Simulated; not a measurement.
All-electron atom: La in [Xe] 5d2 6d1 (not the ground configuration).

All-electron calculation, scalar-relativistic Kohn-Sham, BLYP, spin-polarised, spherical densities, finite nucleus; open shells are filled with parallel spins first (spin-orbit coupling, left out, can overturn this in heavy ions); Fermi nuclear charge, rms radius 4.855 fm. Program: a radial shooting solver on a logarithmic mesh with Libxc functionals.

Energy parts (hartree):
part                       energy
total                  -8493.4873
kinetic                 8983.6973
electron-nucleus      -20550.8068
Hartree                 3277.4587
exchange-correlation    -203.8364

Orbitals (lengths in bohr, moments of r in powers of bohr; r(max) is where P^2 peaks; r(90%) holds 90 % of the orbital's charge):
orbital  occ.  eigenvalue (hartree)  r(90%)   r(max)      <r^4>      <r>
1s down     1             -1424.205  0.0452  0.01608  1.918e-06  0.02507
1s up       1             -1424.205  0.0452  0.01608  1.918e-06  0.02507
2s up       1             -226.7529   0.166  0.09094  0.0003185   0.1075
2s down     1             -226.7510   0.166  0.09094  0.0003185   0.1074
2p up       3             -203.2588   0.153  0.07312  0.0002325  0.09424
2p down     3             -203.2573   0.153  0.07312  0.0002325  0.09424
3s up       1             -48.51649   0.419   0.2604    0.01309   0.2852
3s down     1             -48.51562   0.419   0.2604    0.01308   0.2852
3p up       3             -41.01384   0.424   0.2548    0.01368   0.2832
3p down     3             -41.01286   0.424   0.2548    0.01368   0.2832
3d up       5             -30.22624   0.407   0.2100    0.01146   0.2600
3d down     5             -30.22467   0.407   0.2100    0.01146   0.2600
4s up       1              -9.81985   0.940   0.6081     0.3391   0.6542
4s down     1              -9.81682   0.940   0.6082     0.3391   0.6543
4p up       3              -7.37964    1.01   0.6352     0.4463   0.6932
4p down     3              -7.37692    1.01   0.6352     0.4463   0.6932
4d up       5              -3.84884    1.15   0.6715     0.7627   0.7678
4d down     5              -3.84613    1.15   0.6716     0.7606   0.7677
5s up       1              -1.47666    2.25    1.410      11.18    1.565
5s down     1              -1.45690    2.24    1.405      10.94    1.556
5p up       3              -0.87585    2.66    1.593      21.85    1.822
5p down     3              -0.84916    2.65    1.584      21.44    1.811
5d up       2              -0.17938    4.54    2.264      187.4    2.915
6d up       1              -0.02383    16.9    10.50      35660    11.87

The highest occupied level is 6d up at -0.648 eV. The density falls to 0.001 e/bohr^3 at r = 4.44 bohr. Summed over all electrons, <r^2> = 217.1 bohr^2, which gives a Langevin (diamagnetic) susceptibility term of -172 x 10^-6 cm^3/mol. The spin density at the nucleus is -2.515 e/bohr^3 (1s -0.004, 2s -0.169, 3s -0.017, 4s 0.261, 5s -2.587).

Empty levels of this run are not shown, since the potential may be unsettled where no density lies.

The run behind this took 1.1 s on one thread (processor not recorded).
